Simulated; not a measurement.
Question: All-electron atom: Cm VI in [Rn] 5f5. All-electron calculation, scalar-relativistic Kohn-Sham, r2SCAN, spin-polarised, spherical densities, finite nucleus; open shells are filled with parallel spins first (spin-orbit coupling, left out, can overturn this in heavy ions); meta-GGA in the generalised Kohn-Sham scheme; Fermi nuclear charge, rms radius 5.8153 fm. Program: a radial shooting solver on a logarithmic mesh with Libxc functionals. Some entries of the table are withheld. Estimate them.

orbital,occ.,eigenvalue (Ry),<r> (bohr)
1s down,1,-9474.187,0.01280
1s up,1,-9474.187,0.01280
2s down,1,-1807.570,0.05370
2s up,1,-1807.570,0.05370
2p up,3,-1479.735,0.05065
2p down,3,-1479.735,0.05065
3s up,1,-467.3780,0.1386
3s down,1,-467.3051,0.1386
3p up,3,-376.9966,0.1438
3p down,3,-376.9200,0.1438
3d up,5,-303.3055,0.1312
3d down,5,-303.2472,0.1312
4s up,1,-126.1853,0.2987
4s down,1,-126.1519,0.2988
4p up,3,-96.60673,0.3233
4p down,3,-96.58583,0.3234
4d up,5,-68.42844,0.3348
4d down,5,-68.40167,0.3349
4f up,7,-39.28649,0.3275
4f down,7,-39.22682,0.3275
5s up,1,-32.30802,0.6155
5s down,1,-32.10074,0.6133
5p up,3,-23.01673,0.6926
5p down,3,-22.72976,0.6900
5d up,5,-13.53866,0.8000
5d down,5,-13.19250,0.7979
6s up,1,-8.32341,1.301
6s down,1,-8.06226,1.319
6p up,3,-5.84082,(1)
6p down,3,-5.66504,(2)
5f up,5,(3),1.095
5f down,0,(4),1.113

Answer: 
(1) 6p up <r> (bohr): 1.546
(2) 6p down <r> (bohr): 1.570
(3) 5f up eigenvalue (Ry): -4.74491
(4) 5f down eigenvalue (Ry): -4.40426

Run time: the calculation behind this took 0.38 s on one thread (processor not recorded).
